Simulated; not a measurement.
Results of a calculation; reference values are marked as such.
Ta, 73 electrons, occupied as [Xe] 4f14 5d3 6s2. Level of theory: scalar-relativistic Kohn-Sham, exchange-only LDA, spin-polarised, spherical densities, finite nucleus; open shells are filled with parallel spins first (spin-orbit coupling, left out, can overturn this in heavy ions); Fermi nuclear charge, rms radius 5.3507 fm (a radial shooting solver on a logarithmic mesh with Libxc functionals).

Normalised radial functions P(r) = r R(r), r in bohr:

r          4f up  6s down
0.002498  0.0000   0.0325
0.002932  0.0000   0.0359
0.00344   0.0000   0.0392
0.004037  0.0000   0.0425
0.004738  0.0000   0.0456
0.00556   0.0000   0.0483
0.006524  0.0000   0.0503
0.007656  0.0000   0.0512
0.008985  0.0001   0.0507
0.01054   0.0001   0.0483
0.01237   0.0002   0.0435
0.01452   0.0003   0.0359
0.01704   0.0005   0.0252
0.02      0.0009   0.0111
0.02347   0.0017  -0.0059
0.02754   0.0029  -0.0251
0.03257   0.0052  -0.0459
0.03823   0.0089  -0.0637
0.04486   0.0150  -0.0763
0.05264   0.0250  -0.0799
0.06178   0.0409  -0.0712
0.0725    0.0655  -0.0480
0.08508   0.1024  -0.0113
0.09984   0.1561   0.0340
0.1172    0.2311   0.0785
0.1375    0.3314   0.1089
0.1613    0.4586   0.1123
0.1893    0.6105   0.0806
0.2222    0.7789   0.0161
0.2607    0.9489  -0.0650
0.306     1.1001  -0.1356
0.3591    1.2106  -0.1660
0.4248    1.2633  -0.1337
0.4985    1.2454  -0.0439
0.585     1.1656   0.0783
0.6865    1.0373   0.1934
0.8056    0.8788   0.2611
0.9453    0.7088   0.2542
1.109     0.5439   0.1669
1.302     0.3963   0.0160
1.528     0.2735  -0.1660
1.793     0.1781  -0.3421
2.104     0.1089  -0.4810
2.469     0.0619  -0.5649
2.897     0.0325  -0.5889
3.4       0.0155  -0.5584
3.99      0.0066  -0.4859
4.682     0.0025  -0.3881
5.539     0.0007  -0.2782
6.5       0.0002  -0.1832
7.628     0.0000  -0.1082
8.951     0.0000  -0.0566
10.5      0.0000  -0.0258
12.33     0.0000  -0.0101
14.47     0.0000  -0.0033
16.98     0.0000  -0.0009

4f up: eigenvalue -23.430 eV, 0 radial nodes, <r> = 0.643 bohr, 90 % of the charge inside 1.08 bohr. 6s down: eigenvalue -3.736 eV, 5 radial nodes at r = 0.0223, 0.0887, 0.230, 0.529, 1.32 bohr, <r> = 3.54 bohr, 90 % of the charge inside 5.37 bohr.

The calculation behind this took 0.22 s (wall time) on one thread (processor not recorded).
